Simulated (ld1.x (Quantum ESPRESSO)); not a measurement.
What one change does to a pseudopotential (radium, TM)

| Property | Result |
| --- | --- |
| Element | radium |
| Generator | ld1.x (Quantum ESPRESSO) 7.5 |
| Type | norm-conserving Troullier–Martins (Kleinman–Bylander form) |
| Functional | LDA (PZ) |
| Relativity | scalar-relativistic |
| Frozen core | [Rn] |
| Valence charge | 2 |
| Reference configuration | 6d0 7s1 7p0 (charge +1) |
| Partial waves | 7s (bound): rc 3.70 bohr; 6d (bound, empty): rc 4.20 bohr; 7p (bound, empty): rc 3.55 bohr |
| Local potential | the p channel |
| Core correction | none |

All-electron outer shells of the reference configuration (LDA (PZ), scalar-relativistic, ld1.x):

```csv
shell,level (eV),outermost node (bohr),outermost maximum (bohr)
6p,-22.37,0.98,1.82
7s,-7.96,1.98,3.80
6d,-6.33,1.22,2.85
7p,-4.78,2.50,5.00
```

Change: core correction a·sin(br)/r model core inside 1.76 bohr.

Cutoffs: the cutoffs (Ry, on a coarse ladder) from which the occupation-weighted sum of valence levels, in a spherical-Bessel basis at the reference potential, stays within 10 and 1 mRy of its value at 400 Ry; they do not see the model core or the augmentation charge, which bear on the density cutoff. Errors are all-electron minus pseudo energies relative to the spin-unpolarised reference configuration.

**Question.** What does the change do?

**Answer.** Both files are so soft that the ladder of cutoffs tells neither apart; both files keep a bound ghost (p, s); of the 9 tests that both files solve, the error grows in 0 and shrinks in 9 by more than 15 % and 0.3 meV (median size 87.9 → 11.1 meV). Exchange and correlation are not linear in the density, so unscreening with the valence charge alone errs where core and valence overlap; a model core restores that term. A model core, the more so a compact one, raises the density cutoff, which this test does not measure.

```csv
quantity,base,changed
"cutoff, loose",6 Ry,6 Ry
"cutoff, tight",6 Ry,6 Ry
bound ghosts,"s, p (extra level of the local part)","s, p (extra level of the local part)"
"error for 6d0 7s2 7p0, meV [ΔE -5.65 eV]",+53,-13
"error for 6d0 7s1.5 7p0, meV [ΔE -3.39 eV]",+19,-4.3
"error for 6d0 7s1 7p1, meV [ΔE -3.20 eV]",+28,+11
"error for 6d0 7s0 7p1, meV [ΔE 3.18 eV]",-1325,-8.3
"error for 6d1 7s1 7p0, meV [ΔE -3.64 eV]",+144,-49
"error for 6d1 7s0 7p0, meV [ΔE 1.68 eV]",+147,-32
"error for 6d0.5 7s1.5 7p0, meV [ΔE -4.65 eV]",+88,-29
"error for 6d0 7s1 7p0 (spin-polarised), meV [ΔE -0.14 eV]",+92,-1.0
"error for 6d0 7s1.5 7p0 (spin-polarised), meV [ΔE -3.42 eV]",+31,-4.3
s: phases at 4.56 bohr within 0.05 rad from the reference energy up to (Ry; the scan ends near 5),1.1,1.1
p: phases at 4.56 bohr within 0.05 rad from the reference energy up to (Ry; the scan ends near 5),-0.3,-0.3
d: phases at 4.56 bohr within 0.05 rad from the reference energy up to (Ry; the scan ends near 5),0.3,0.3
```

Base: These tests converged, but a pseudo level misses the all-electron one widely, so the file describes the atom poorly there or has found another state: 6d0 7s0 7p1: 7p by 2.8 eV. A true bound ghost makes a file unfit for plane-wave use even where its test errors are small: the radial tests pick states by their node count and pass the ghost by.

Of two timed runs behind this, the shorter took 2.3 s of wall time and the longer 3.5 s, on one thread (processor not recorded).
